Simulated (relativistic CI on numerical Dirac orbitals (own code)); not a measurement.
## What each ingredient does to the levels of At⁴¹⁺

Base calculation: Dirac-Coulomb-Breit CI, separate exchange-only KLI orbitals for each configuration, model QED (radiative potential, 1s self-energy scaled to tabulated hydrogen-like ionisation energies), unscaled Slater integrals.

Configuration list (outside the closed core [Ar] 3d10): 4s2.4p6.4d8, 4s2.4p6.4d7.4f, 4s2.4p5.4d9, 4s.4p6.4d9, 4s2.4p5.4d8.4f, 4s.4p6.4d8.4f, 4s2.4p6.4d7.5s, 4s2.4p6.4d6.4f.5s, 4s2.4p6.4d7.5p, 4s2.4p5.4d8.5s, 4s2.4p6.4d7.5f, 4p6.4d9.4f, 4s2.4p6.4d6.5s.5p, 4s.4p6.4d7.4f.5s, 4s2.4p5.4d8.5d, 4s2.4p6.4d7.6p, 4s.4p6.4d8.5p, 4s2.4p6.4d7.6f, 4p6.4d9.5p, 4s2.4p5.4d8.5g, 4s2.4p5.4d8.6s, 4s2.4p6.4d7.7p, 4p6.4d8.4f.5s, 4p6.4d10, 4p5.4d10.4f, 4p6.4d9.5s, 4p5.4d10.5s, 4p5.4d9.4f.5s. Double excitations out of closed p, d and f shells are left out; levels of such configurations are missing from the list, as are those of other unlisted configurations, and high levels can miss mixing partners. These lack a partner that the ground configuration has and come out too high: 4s2.4p5.4d8.5d, 4s2.4p5.4d8.5g, 4s2.4p5.4d8.6s.

The lowest level and the first level of each name with at least 55 % of one term (blank where a level has no safe partner in the second run):

```tsv
Level	Base (cm⁻¹)	Shift (cm⁻¹)
4s2.4p6.4d8 3F_4	0	0
4s2.4p6.4d8 3F_3	281739	-1455
4s2.4p6.4d8 3P_1	338191	-2891
4s2.4p6.4d8 1G_4	341249	-403
4s2.4p6.4d8 3F_2	593444	-2925
4s2.4p5.4d9 3F°_4	1997747	-16616
4s2.4p6.4d7.4f 3P°_0	2069466	-23811
4s2.4p6.4d7.4f 5I°_8	2077119	-24178
```

At this charge energies of transitions that change n are usually good to better than 1 %, and those within a shell (Δn = 0) to a few per cent.

(1) One thing was changed in a second run, which moved the levels as shown. Which?
A. P86 correlation estimate
B. only the first 3 configurations
C. QED terms removed
D. Breit term removed

Answers

(1) B. Only the first 3 configurations. With fewer configurations the levels that remain lose their mixing partners.

LS names give the leading component of a level, which can be under half, so a name can repeat, a term be missing and a line seem to break the LS rules.

Cost: of two timed runs behind this, the shorter needed 0.27 s of wall time and the longer 4.8 s, on one thread of Intel Xeon 6975P-C (Granite Rapids). The hosts were shared with other jobs.
